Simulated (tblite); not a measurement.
Compound: C₆H₉FSSi.
Numbering: `[CH2:1]=[CH:2][C@@H:3]1[CH2:4][Si@H:5]([F:6])[CH2:7][C:8]1=[S:9]` (hydrogens: H10, H11 on C1; H12 on C2; H13 on C3; H14, H15 on C4; H16 on Si5; H17, H18 on C7)

Structure used (GFN2-xTB), in Å, numbered top down from 1:
```xyz
18
C6H9FSSi angstrom
C      1.8929    0.3431    1.0606
C      1.6396   -0.5438    0.1169
C      0.5241   -0.4745   -0.8964
C     -0.0520    0.9361   -1.1185
Si    -1.5091    1.1170    0.0896
F     -1.1709    2.1244    1.3100
C     -1.4096   -0.6931    0.6725
C     -0.5755   -1.3589   -0.3614
S     -0.8304   -2.8687   -0.8942
H      1.3257    1.2497    1.1850
H      2.7019    0.1965    1.7559
H      2.2332   -1.4461    0.0461
H      0.8996   -0.8946   -1.8345
H      0.7276    1.6878   -1.0081
H     -0.4046    1.0040   -2.1477
H     -2.7837    1.5732   -0.4303
H     -2.3459   -1.2262    0.8187
H     -0.8718   -0.7195    1.6243
```

Level: GFN2-xTB in tblite, geometry and Hessian alike; calculated harmonic values, unscaled, isolated species. Against measured fundamentals such values can be off by several per cent, at times by over 20. Modes of hydrogen on silicon can be 10 to 20 % off. One conformer, not necessarily the lowest.

Harmonic wavenumbers (cm⁻¹): 53.9, 63.1, 109.3, 151.8, 182.6, 212.9, 273.7, 315.3, 345.4, 400.2, 503.0, 563.9, 594.6, 621.4, 638.2, 697.6, 726.4, 763.5, 775.1, 831.1, 848.7, 902.0, 919.7, 988.5, 1020.3, 1026.6, 1087.2, 1127.6, 1135.5, 1170.4, 1201.6, 1241.9, 1286.8, 1294.3, 1321.8, 1409.1, 1423.5, 1470.6, 1706.4, 2376.1, 2942.7, 2944.8, 2993.7, 3012.9, 3028.0, 3057.9, 3111.1, 3134.4.

A = 1719, B = 912.3, C = 720.8 MHz; mass 160.018 u (most abundant isotopes); point group C1, symmetry number 1.

Problem. What is the zero-point energy?

Solution. ½Σν̃ = 29004 cm⁻¹ = 82.92 kcal/mol.

Problem. Entropy at 298.15 K, 1 bar (ideal gas, RRHO, classical rotation)?

Solution. Translation 41.15, rotation 30.03, vibration 29.14: S = 100.3 cal/(mol K).

Problem. And Cp and H(298.15 K) − H(0)?

Solution. Cp = 39.61 cal/(mol K), of which vibrations give 31.66 (their classical limit is 48 R = 95.4); H(298.15 K) − H(0) = 7.02 kcal/mol without the zero-point energy, 4.65 from vibrations.

Problem. What must be added to the electronic energy to get the Gibbs energy at 298.15 K and 1 bar?

Solution. ZPE + [H(298.15 K) − H(0)] − T·S = 82.92 + 7.02 − 29.91 = 60.03 kcal/mol.

Problem. Blend soft modes into free rotors: weight 1/[1 + (100 cm⁻¹/ν̃)⁴] for the oscillator and the rest for a rotor with moment μB/(μ + B), μ = h/(8π²ν), B = 10⁻⁴⁴ kg m². What vibrational entropy results?

Solution. 26.90 cal/(mol K) in place of 29.14, which changes −T·S at 298.15 K by +0.67 kcal/mol.

Hindered rotation and anharmonicity are outside this model. Other conformers, if any are populated, would add a mixing term that is left out. The structure is chiral; the term R ln 2 for an equal mix with its mirror image is left out.

Time and hardware: the GFN2-xTB harmonic vibrations run behind this (18 atoms in its input) took 1.4 s (wall time) on one thread of Arm Neoverse N1. The host was shared with other jobs, which can slow a run.
